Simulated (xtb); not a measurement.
xtb input (GFN1-xTB):

```bash
xtb mol.xyz --gfn 1 --opt tight --chrg 0 --uhf 2
```
mol.xyz:
```
3

Si    -0.00000000    -0.00000000    -1.23570419
C      0.00000000     0.00000000     0.57438802
O      0.00000000     0.00000000     1.73169132
```

End of the output:

```
         :::::::::::::::::::::::::::::::::::::::::::::::::::::
         ::                     SUMMARY                     ::
         :::::::::::::::::::::::::::::::::::::::::::::::::::::
         :: total energy              -8.488319015371 Eh    ::
         :: gradient norm              0.000041259517 Eh/a0 ::
         :: HOMO-LUMO gap              2.507129078692 eV    ::
         ::.................................................::
         :: SCC energy                -8.556738522542 Eh    ::
         :: -> electrostatic           0.033660413057 Eh    ::
         :: repulsion energy           0.069077697126 Eh    ::
         :: dispersion energy         -0.000658189954 Eh    ::
         :: halogen bond corr.         0.000000000000 Eh    ::
         :: add. restraining           0.000000000000 Eh    ::
         :: total charge              -0.000000000000 e     ::
         :::::::::::::::::::::::::::::::::::::::::::::::::::::

           -------------------------------------------------
          |                Property Printout                |
           -------------------------------------------------

    * Orbital Energies and Occupations

         #    Occupation            Energy/Eh            Energy/eV
      -------------------------------------------------------------
         1        2.0000           -0.7770077             -21.1435
         2        2.0000           -0.6247283             -16.9997
         3        2.0000           -0.5753806             -15.6569
         4        2.0000           -0.5658125             -15.3965
         5        2.0000           -0.5658125             -15.3965
         6        2.0000           -0.4369221             -11.8893
         7        1.0000           -0.3354856              -9.1290
         8        1.0000           -0.3354856              -9.1290 (HOMO)
         9                         -0.2433503              -6.6219 (LUMO)
        10                         -0.2433503              -6.6219
        11                         -0.1811040              -4.9281
        12                         -0.1118855              -3.0446
        13                         -0.1118855              -3.0446
        14                          0.0372831               1.0145
        15                          0.0372831               1.0145
        16                          0.5442794              14.8106
        17                          1.0642235              28.9590
      -------------------------------------------------------------
                  HL-Gap            0.0921353 Eh            2.5071 eV
             Fermi-level           -0.3378109 Eh           -9.1923 eV

  Mulliken/CM5 charges         n(s)   n(p)   n(d)
     1Si    0.18161  0.13528   1.857  1.707  0.255
     2C     0.23417  0.31807   1.143  2.623  0.000
     3O    -0.41578 -0.45334   1.749  4.667  0.000

Wiberg/Mayer (AO) data.
largest (>0.10) Wiberg bond orders for each atom

 ---------------------------------------------------------------------------
     #   Z sym  total        # sym  WBO       # sym  WBO       # sym  WBO
 ---------------------------------------------------------------------------
     1  14 Si   2.037 --     2 C    1.747     3 O    0.290
     2   6 C    3.637 --     3 O    1.890     1 Si   1.747
     3   8 O    2.180 --     2 C    1.890     1 Si   0.290
 ---------------------------------------------------------------------------

Topologies differ in total number of bonds
Writing topology from bond orders to xtbtopo.mol

 dipole moment from electron density (au)
     X       Y       Z
   0.0000  -0.0000  -2.0753  total (Debye):    5.275

           -------------------------------------------------
Note: The following floating-point exceptions are signalling: IEEE_UNDERFLOW_FLAG IEEE_DENORMAL
normal termination of xtb
          |                Geometry Summary                 |
           -------------------------------------------------

      molecular mass/u    :       56.0956395
   center of mass at/Å    :       -0.0000000       0.0000000       0.0030447
  moments of inertia/u·Å² :        0.3226255E-29   0.9433476E+02   0.9433476E+02
rotational constants/cm⁻¹ :        0.5225139E+31   0.1787001E+00   0.1787001E+00

optimized geometry written to: xtbopt.xyz

           -------------------------------------------------
          | TOTAL ENERGY               -8.488319015371 Eh   |
          | GRADIENT NORM               0.000041259517 Eh/α |
          | HOMO-LUMO GAP               2.507129078692 eV   |
           -------------------------------------------------

------------------------------------------------------------------------
------------------------------------------------------------------------
 total:
 SCF:
 ANC optimizer:
```
